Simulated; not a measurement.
Cost and result for the atomization energy of `CB1O[SiH]1[GeH3]` (12 atoms, 12 bonds).

```xyz
12

C    -1.110   -1.537    1.822
B    -0.155   -0.607    1.040
O     1.074   -0.752    0.523
Si    0.606    0.902    0.137
Ge    0.559    1.281   -2.206
H    -2.053   -1.650    1.279
H    -1.366   -1.091    2.787
H    -0.676   -2.525    1.990
H     1.513    1.857    0.829
H     1.969    1.245   -2.819
H    -0.308    0.212   -2.891
H    -0.054    2.664   -2.490
```

Total charge 0; spin multiplicity 1. Correlated methods include outer-core shells of Ge, which these sets cover unevenly. Scalar relativity is left out up to krypton. All single points use the PBE0-D4/def2-TZVP geometry. Program: an electronic-structure code. All runs use 4 threads of an Arm Neoverse V2 on a shared host. Times are those of one run each, without the atoms' runs, and a repeat can differ threefold. Electronic energies, without spin–orbit coupling; frozen cores. CCSD(T)/CBS adds CCSD(T) − MP2 in def2-TZVPP to the MP2 limit, and its time is that of the two runs behind it. T1 = 0.014. With those shells the extrapolation isn't a true limit. B3LYP takes the VWN-RPA correlation (the form of Gaussian; ORCA's B3LYP/G).

CCSD(T)/CBS is a level of theory with its own doubt, some kJ/mol a heavy atom from the limit and from the frozen cores, so smaller differences don't rank the functionals.

```csv
level,functions,wall time,atomization (kcal/mol),difference from CCSD(T)/CBS,per bond
PBE-D4/def2-TZVPP (with forces),281,2.9 s,1012.8,13.0,1.1
PBE0-D4/def2-TZVPP,281,4 s,999.0,-0.8,-0.1
r2SCAN-D4/def2-TZVPP (with forces),281,6 s,1008.3,8.5,0.7
B3LYP-D4/def2-TZVPP (with forces),281,6.5 s,997.8,-2.0,-0.2
B2PLYP/def2-TZVPP,281,7 s,988.4,-11.4,-1.0
ωB97X-V/def2-TZVPP,281,9.5 s,1005.3,5.5,0.5
ωB97M-V/def2-TZVPP (with forces),281,14 s,1000.6,0.8,0.1
MP2/def2-QZVPP,540,28 s,1000.9,1.1,0.1
CCSD(T)/def2-TZVPP,281,5.1 min,977.4,-22.4,-1.9
CCSD(T)/CBS(def2),–,5.6 min,999.8,0.0,0.0
```

The D4 term adds +9.4 kcal/mol with B3LYP and +5.0 kcal/mol with PBE0; it sums over pairs of atoms, weighted by their polarisabilities, and B3LYP, whose exchange is more repulsive, gets the larger term. From PBE to PBE0 (25 % exact exchange), in def2-TZVPP and without D4, the atomization energy moves by −13.0 kcal/mol: exact exchange takes away binding that semilocal exchange gives to molecules. In def2-TZVPP, CCSD(T) changes the Hartree–Fock value by +238.7 kcal/mol (the triples alone add +14.6 kcal/mol) and MP2 changes it by +249.1 kcal/mol; breaking electron pairs costs correlation energy, which Hartree–Fock lacks.

For some Ge, Se and Sn compounds the MP2-based and the directly extrapolated limit differ by 10 to 25 kJ/mol.
